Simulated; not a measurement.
Species: the thorium ion Th3.125+. Configuration: [Hg] 5f1 6p(up 3, down 2.875) (fractional occupations, a model configuration). All-electron calculation, scalar-relativistic Kohn-Sham, PBE, spin-polarised, spherical densities, finite nucleus; open shells are filled with parallel spins first (spin-orbit coupling, left out, can overturn this in heavy ions); Fermi nuclear charge, rms radius 5.7848 fm. Program: a radial shooting solver on a logarithmic mesh with Libxc functionals.

Unscreened Slater integrals over Kohn-Sham orbitals (cm^-1). They are taken over the spin-up orbitals.

\begin{tabular}{lr}
integral & value \\ \hline
F0(5f,5f) & 128120 \\
F2(5f,5f) & 63008 \\
F4(5f,5f) & 40633 \\
F6(5f,5f) & 29616 \\
F0(5f,6p) & 113750 \\
F2(5f,6p) & 54480 \\
G2(5f,6p) & 41404 \\
G4(5f,6p) & 29830 \\
F0(5f,6s) & 127310 \\
G3(5f,6s) & 44364 \\
F0(5f,5d) & 155510 \\
F2(5f,5d) & 69320 \\
F4(5f,5d) & 43283 \\
G1(5f,5d) & 78567 \\
G3(5f,5d) & 48131 \\
G5(5f,5d) & 34173 \\
F0(6p,6p) & 106080 \\
F2(6p,6p) & 58386 \\
F0(6p,6s) & 115010 \\
G1(6p,6s) & 72616 \\
F0(6p,5d) & 128800 \\
F2(6p,5d) & 43642 \\
G1(6p,5d) & 13493 \\
G3(6p,5d) & 12750 \\
F0(6s,6s) & 127990 \\
F0(6s,5d) & 150360 \\
G2(6s,5d) & 26901 \\
F0(5d,5d) & 211650 \\
F2(5d,5d) & 112280 \\
F4(5d,5d) & 76336 \\
\end{tabular}

Derived for the open shells (J is the average intra-shell exchange parameter used in DFT+U). 5f: F4/F2 = 0.645, F6/F2 = 0.470, J = (286 F2 + 195 F4 + 250 F6)/6435 = 5182 cm^-1. 6p: J = F2/5 = 11680 cm^-1.

Time and hardware: the run behind this needed 0.34 s of wall time on one thread (processor not recorded).
